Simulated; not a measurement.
Results of a calculation; reference values are marked as such.
Species: Cn. Configuration: [Rn] 5f14 6d10 7s2 (a chosen configuration; the ground configuration is not known). Code: a radial shooting solver on a logarithmic mesh with Libxc functionals. Model: Dirac Kohn-Sham, PBE, spin-unpolarised, spherical densities, point nucleus.

Normalised radial functions P(r) = r R(r) (large component), r in bohr:

r            5f7/2    6p3/2    6d5/2
0.0004473   0.0000   0.0007   0.0000
0.000616    0.0000   0.0013   0.0000
0.0008552   0.0000   0.0024   0.0000
0.001178    0.0000   0.0041   0.0000
0.001622    0.0000   0.0073   0.0001
0.002233    0.0000   0.0125   0.0001
0.0031      0.0000   0.0217   0.0003
0.00427     0.0000   0.0363   0.0008
0.00588     0.0001   0.0591   0.0019
0.008162    0.0002   0.0936   0.0045
0.01124     0.0008   0.1385   0.0102
0.01548     0.0024   0.1885   0.0219
0.02132     0.0071   0.2248   0.0446
0.02959     0.0208   0.2102   0.0847
0.04075     0.0554   0.1026   0.1402
0.05612     0.1338  -0.0986   0.1933
0.07791     0.2895  -0.2870   0.1934
0.1073      0.5166  -0.2365   0.0773
0.1478      0.7238   0.1212  -0.1397
0.2035      0.6872   0.4170  -0.2762
0.2825      0.1797   0.1163  -0.0983
0.389      -0.6408  -0.4967   0.2812
0.5357     -1.2459  -0.4410   0.3822
0.7436     -1.2231   0.4365  -0.0474
1.024      -0.7685   1.0595  -0.6018
1.41       -0.3237   0.9101  -0.8334
1.942      -0.0896   0.4342  -0.7020
2.696      -0.0145   0.1159  -0.4250
3.713      -0.0013   0.0171  -0.1979
5.113      -0.0001   0.0011  -0.0689
7.098      0.0000   0.0000  -0.0155
9.775      0.0000   0.0000  -0.0021

5f7/2: eigenvalue -68.579 eV, 1 radial node at r = 0.305 bohr, <r> = 0.720 bohr, 90 % of the charge inside 1.09 bohr. 6p3/2: eigenvalue -52.349 eV, 4 radial nodes at r = 0.0486, 0.135, 0.300, 0.642 bohr, <r> = 1.23 bohr, 90 % of the charge inside 1.76 bohr. 6d5/2: eigenvalue -6.911 eV, 3 radial nodes at r = 0.121, 0.308, 0.724 bohr, <r> = 1.83 bohr, 90 % of the charge inside 2.82 bohr.

Run time: the run behind this took 0.25 s of wall time on one thread (processor not recorded).
